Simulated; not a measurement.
A set of 12 reactions (ligand exchange), with CCSD(T)/CBS values in kJ/mol:

| reaction | ΔE |
| --- | --- |
| `C=C[SiH2][SiH2]O` + `[OH][GeH2][OH]` → `O[SiH2][O][GeH2][OH]` + `C=C[SiH3]` | -138.7 |
| `C#[C][GeH]([CH3])[F]` + H–F → `[CH3][GeH]([F])[F]` + `C#C` | -51.2 |
| `[OH][Sn][F]` + H₂S → `[F][Sn][SH]` + H₂O | -32.8 |
| `[SiH3][O][In]([SH])[Cl]` + `CCBO` → `CCBO[SiH3]` + `[OH][In]([SH])[Cl]` | 16.9 |
| `C[SiH2][BH][ZnH]` + HBr → `[ZnH][Br]` + `B[SiH2]C` | -173.9 |
| `BOC(=C)[SiH3]` + `B/C=C/O` → `B/C=C/O[SiH3]` + `BOC=C` | -80.5 |
| `C=C[SiH3]` + `CC(=O)O` → `CC(=O)O[SiH3]` + `C=C` | -81.5 |
| `C=[C]([AlH2])C(C)=N` + `N=C=O` → `O=C=[N][AlH2]` + `C=CC(C)=N` | -144.1 |
| `BN(C)C=C` + `C[NH][GeH3]` → `B[N](C)[GeH3]` + `C=CNC` | 4.3 |
| `C=C[SiH2]O[SiH3]` + `NC(N)=O` → `NC(=O)N[SiH3]` + `C=C[SiH2]O` | 52.1 |
| `O[SiH2]O[SiH2]F` + `C#CNC` → `C#CN(C)[SiH2]F` + `O[SiH2]O` | 55.6 |
| `CBCC` + `[SiH3]S` → `CBS[SiH3]` + `CC` | -94.5 |

Isolated molecules relaxed with PBE0-D4/def2-TZVP; ΔE leaves out vibrations. CCSD(T)/CBS is the MP2 limit (def2-TZVPP, def2-QZVPP) plus CCSD(T) − MP2 in def2-TZVPP, frozen cores. This one scheme is used for every species. Double bonds are as drawn, so ΔE can hold a change between cis and trans. Functionals use def2-TZVPP. B3LYP here is the variant with VWN-RPA as its local correlation; programs differ in this. Elements past krypton have def2 core potentials. For Br, Ge, In, Sn outer-core shells are correlated without core-valence functions, which leaves a few kJ/mol of doubt a bond. Scalar relativity is left out up to krypton. Each species was taken in one conformer, which may not be the lowest.

(1) Give the mean, mean absolute and largest difference (level minus CCSD(T)/CBS, kJ/mol) for: PBE-D4, r2SCAN-D4, PBE0-D4, B3LYP-D4, ωB97X-V, PBE, r2SCAN, MP2/def2-TZVPP, CCSD/def2-TZVPP, CCSD(T)/def2-TZVPP, HF/def2-QZVPP, MP2/def2-QZVPP, SCS-MP2/def2-QZVPP, HF/CBS(def2). (An estimate is asked.)

The largest T1 diagnostic in the set is 0.018, for `N=C=O` (customary mark 0.02).

CCSD(T)/CBS is a level of theory with its own doubt, and the functionals carry their triple-zeta basis error, so these figures describe this set and don't rank the functionals.

## Answers

(1) Computed: 
```csv
level,mean,mean absolute,largest
PBE-D4,4.6,10.5,27.5
r2SCAN-D4,-0.1,3.7,-11.0
PBE0-D4,2.6,6.3,18.2
B3LYP-D4,-0.5,3.3,-9.7
ωB97X-V,0.2,3.1,-11.4
PBE,3.8,9.6,26.9
r2SCAN,-0.3,3.9,-12.1
MP2/def2-TZVPP,-1.3,2.6,-7.5
CCSD/def2-TZVPP,-0.6,2.7,-5.6
CCSD(T)/def2-TZVPP,0.4,1.5,6.9
HF/def2-QZVPP,-8.9,17.1,-39.4
MP2/def2-QZVPP,-1.6,2.3,-7.0
SCS-MP2/def2-QZVPP,-2.3,3.7,-10.3
HF/CBS(def2),-9.0,17.3,-39.6
```

Wall times of runs on species here (2 to 14 atoms): PBE-D4/def2-TZVPP single point (47 runs), 0.2 to 6.5 s each on 2 to 4 threads; r2SCAN-D4/def2-TZVPP single point (47 runs), 0.45 to 10 s each on 2 to 4 threads; wB97X-V/def2-TZVPP single point (47 runs), 0.4 to 16 s each on 2 to 4 threads; CCSD(T)/def2-QZVPP single point (12 runs), 0.75 s to 4.8 min each on 2 to 4 threads, plus one NVIDIA H100 GPU for 3 of the runs; MP2/def2-QZVPP single point (33 runs), 4 to 68 s each on 2 to 4 threads, plus one NVIDIA H100 GPU for 3 of the runs; PBE0-D4/def2-TZVP vibrational analysis (34 runs), 0.8 s to 4 min each on 2 to 4 threads, plus one NVIDIA H100 GPU for one of the runs. They ran on various AMD EPYC, Arm Neoverse and Intel Xeon processors (where recorded). Some hosts and some GPUs were shared with other jobs. The program was a development build.
